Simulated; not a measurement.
One change: `C[O][Ge]([CH3])([OH])[OH]` becomes `[CH3][Ge]([OH])([OH])[SiH3]`.

PBE0-D4/def2-TZVP geometries, multiplicity 1. Each molecule was computed in one conformer, which needn't be the lowest.

Scalar relativity is left out up to krypton.

```json
{"property": "LUMO energy (PBE/def2-TZVPP) / eV", "`C[O][Ge]([CH3])([OH])[OH]`": "-0.53"}
{"property": "HOMO–LUMO gap (B3LYP/def2-TZVPP) / eV", "`C[O][Ge]([CH3])([OH])[OH]`": "7.75"}
{"property": "HOMO–LUMO gap (PBE0/def2-TZVPP) / eV", "`C[O][Ge]([CH3])([OH])[OH]`": "8.37"}
{"property": "size of the dipole moment (PBE/def2-TZVPP) / D", "`C[O][Ge]([CH3])([OH])[OH]`": "1.18"}
{"property": "HOMO energy (ωB97M-V/def2-TZVPP) / eV", "`C[O][Ge]([CH3])([OH])[OH]`": "-10.39"}
{"property": "HOMO energy (PBE/def2-TZVPP) / eV", "`C[O][Ge]([CH3])([OH])[OH]`": "-6.34"}
```

**Question.** Give the same properties after the change, and the shifts. (An estimate is asked.)

**Answer.** The program gave:
| property | `[CH3][Ge]([OH])([OH])[SiH3]` | shift |
| --- | --- | --- |
| LUMO energy (PBE/def2-TZVPP) / eV | -0.75 | -0.22 |
| HOMO–LUMO gap (B3LYP/def2-TZVPP) / eV | 7.46 | -0.29 |
| HOMO–LUMO gap (PBE0/def2-TZVPP) / eV | 7.90 | -0.47 |
| size of the dipole moment (PBE/def2-TZVPP) / D | 0.57 | -0.61 |
| HOMO energy (ωB97M-V/def2-TZVPP) / eV | -9.92 | 0.47 |
| HOMO energy (PBE/def2-TZVPP) / eV | -6.52 | -0.18 |

With PBE0 the HOMO rises by 0.15 eV and the LUMO falls by 0.32 eV, so the gap narrows by about 0.47 eV. PBE moves the HOMO by -0.18 eV and ωB97M-V by 0.47 eV. Dipoles are sizes alone; their direction can turn.

B3LYP here is the variant with VWN-RPA as its local correlation; programs differ in this.

Positive LUMOs are unbound, so they and the gaps depend on the basis.

Wall-clock times of runs on species here (13 to 14 atoms): PBE0-D4/def2-TZVPP single point (2 runs), 2.2 to 2.8 s each; wB97M-V/def2-TZVPP single point (2 runs), 3.4 to 3.6 s each; PBE0-D4/def2-TZVP relaxation (2 runs), 31 to 54 s each. They ran on one NVIDIA H100 GPU, with 2 threads of AMD EPYC 7R13. The hosts and some GPUs were shared, so the times are rough. The program was a development build.
